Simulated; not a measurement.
Values are calculated unless marked as measured or tabulated.
Neutral mendelevium, 101 electrons, occupied as [Rn] 5f13.5 7s1.5 (fractional occupations, a model configuration).

Level of theory: Dirac Kohn-Sham, PBE, spin-unpolarised, spherical densities, finite nucleus; open shells fill j = l - 1/2 first; Fermi nuclear charge, rms radius 5.89 fm (estimated from 0.836 A^(1/3) + 0.57 fm) (a radial shooting solver on a logarithmic mesh with Libxc functionals).

Energy parts (hartree):
total: -35811.1620
kinetic: 46423.0521
electron-nucleus: -94858.1018
Hartree: 13196.0623
exchange-correlation: -572.1746

Orbitals (lengths in bohr, moments of r in powers of bohr; r(max) is where P^2 peaks):
orbital  occ.  eigenvalue (hartree)    r(max)       <r^4>      <r^2>      <r>  small-component weight
1s1/2       2             -5356.617  0.006778   1.174e-07  0.0001990  0.01181                1.59e-01
2s1/2       2             -1037.684   0.04183  0.00001510   0.002882  0.04866                3.82e-02
2p1/2       2             -1005.598   0.02891   8.324e-06   0.001934  0.03877                3.85e-02
2p3/2       4             -779.2843   0.03909  0.00001881   0.003088  0.05031                3.11e-02
3s1/2       2             -269.3125    0.1188   0.0005366    0.01874   0.1274                1.33e-02
3p1/2       2             -254.2361    0.1092   0.0004450    0.01663   0.1188                1.33e-02
3p3/2       4             -200.8317    0.1292   0.0008031    0.02264   0.1394                1.11e-02
3d3/2       4             -177.1018   0.09855   0.0004956    0.01678   0.1196                1.10e-02
3d5/2       6             -166.9215    0.1037   0.0005824    0.01835   0.1255                1.05e-02
4s1/2       2             -72.01149    0.2633     0.01041    0.08529   0.2746                5.00e-03
4p1/2       2             -64.93888    0.2583     0.01031    0.08393   0.2712                4.91e-03
4p3/2       4             -50.37735    0.2959     0.01736     0.1094   0.3103                4.07e-03
4d3/2       4             -39.21941    0.2824     0.01725     0.1062   0.3037                3.85e-03
4d5/2       6             -36.64914    0.2927     0.01976     0.1139   0.3148                3.66e-03
4f5/2       6             -21.94508    0.2438     0.01815     0.1025   0.2970                3.31e-03
4f7/2       8             -21.22685    0.2482     0.01935     0.1060   0.3023                3.23e-03
5s1/2       2             -16.46356    0.5346      0.1681     0.3470   0.5569                1.75e-03
5p1/2       2             -13.51592    0.5446      0.1929     0.3686   0.5727                1.65e-03
5p3/2       4              -9.71619    0.6192      0.3303     0.4816   0.6548                1.32e-03
5d3/2       4              -5.40407    0.6539      0.5062     0.5803   0.7146                1.10e-03
5d5/2       6              -4.84487    0.6772      0.5931     0.6270   0.7427                1.03e-03
5f5/2       6              -0.14443    0.7986       6.514      1.525    1.094                5.39e-04
5f7/2     7.5              -0.06795    0.8166       10.87      1.767    1.159                5.02e-04
6s1/2       2              -2.16655     1.123       4.297      1.716    1.238                4.14e-04
6p1/2       2              -1.29630     1.217       7.216      2.171    1.386                3.27e-04
6p3/2       4              -0.74024     1.449       17.16      3.281    1.698                2.14e-04
7s1/2     1.5              -0.13090     3.257       552.9      18.23    3.984                3.28e-05
7p1/2       0              -0.03815     4.556        2877      39.87    5.828                1.34e-05

The highest occupied level is 5f7/2 at -1.849 eV. The electron density at the nucleus is 1.328e+07 e/bohr^3. Summed over all electrons, <r^2> = 83.79 bohr^2, which gives a Langevin (diamagnetic) susceptibility term of -66.4 x 10^-6 cm^3/mol. The density falls to 0.001 e/bohr^3 at r = 4.85 bohr.

Timing: the calculation behind this took 0.41 s (wall time) on one thread (processor not recorded).
